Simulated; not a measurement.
Two structures of CH9ClSi2, singlet, reached by relaxing down either side of one saddle point (PBE0-D4/def2-TZVP). Energies are electronic, without zero-point energy. Computed with an electronic-structure code (basis: def2-TZVPP and def2-QZVPP); correlated methods freeze the cores. Extrapolation: Hartree–Fock as exp(−7.88 √X), correlation as X^−2.97. First:

Si1  (-1.050, -0.323, -0.343)
Si2  (0.620, -1.518, 0.787)
H3  (-1.896, -1.325, -1.052)
H4  (-1.905, 0.358, 0.668)
C5  (-0.333, 0.910, -1.557)
H6  (1.172, 1.246, 1.883)
Cl7  (0.911, 2.505, 1.874)
H8  (1.481, -0.613, 1.611)
H9  (0.039, -2.524, 1.716)
H10  (1.528, -2.212, -0.166)
H11  (0.266, 1.661, -1.037)
H12  (-1.134, 1.425, -2.092)
H13  (0.301, 0.410, -2.292)
(Å)

Second:

Si1  (-1.379, 1.032, -0.007)
Si2  (1.336, -1.809, 1.049)
H3  (-1.408, -0.344, 0.550)
H4  (-2.764, 1.465, -0.311)
C5  (-0.285, 1.141, -1.502)
H6  (1.528, -0.350, 1.244)
Cl7  (-0.662, 2.273, 1.474)
H8  (2.616, -2.517, 1.305)
H9  (0.296, -2.306, 1.984)
H10  (0.907, -2.064, -0.350)
H11  (-0.270, 2.159, -1.897)
H12  (-0.654, 0.472, -2.285)
H13  (0.738, 0.849, -1.256)
(Å)

Problem. Which bonds change from the first to the second?

Solution. CH₈Si₂ ([CH3][SiH2][SiH3]) + HCl → CH₅ClSi ([CH3][SiH2][Cl]) + SiH₄; bonds formed: Si1–Cl7, Si2–H6; bonds broken: Si1–Si2, H6–Cl7.

Problem. Give the saddle point's structure and its height above each. (To be estimated.)

Solution. By the calculation: 151.3 kJ/mol above the first and 251.9 kJ/mol above the second (CCSD(T) at an estimated basis limit (MP2 extrapolated from triple and quadruple zeta, plus CCSD(T) − MP2 in triple zeta)).
```
atom    x (Å)    y (Å)    z (Å)
 Si1  -0.8121   0.2089  -0.0177
 Si2   0.8206  -1.4793   1.0079
  H3  -1.2053  -1.1706  -0.4919
  H4  -1.9043   0.6263   0.8784
  C5  -0.3485   1.1625  -1.5375
  H6   0.5325   0.2347   1.0426
 Cl7   0.6225   1.9611   1.3685
  H8   1.9640  -1.2540   1.9257
  H9  -0.2195  -2.3194   1.6417
 H10   1.2824  -2.0186  -0.2921
 H11  -0.4727   2.2306  -1.3643
 H12  -0.9611   0.8329  -2.3807
 H13   0.7015   0.9850  -1.7806
```

No T1 diagnostic of these runs exceeds 0.013.

Labels in which every atom is bracketed show which atoms are joined, not bond orders.

For scale, one of the runs: CCSD(T)/def2-TZVPP, 283 basis functions, launched by `dft run in.yaml --threads 8 --pin off --events-out ev --progress --plain --max-ram 19148MiB`. The run took 54 s on 8 CPU threads of an Intel Xeon Platinum 8259CL (shared host), with 7.6 GiB of host memory at its peak.
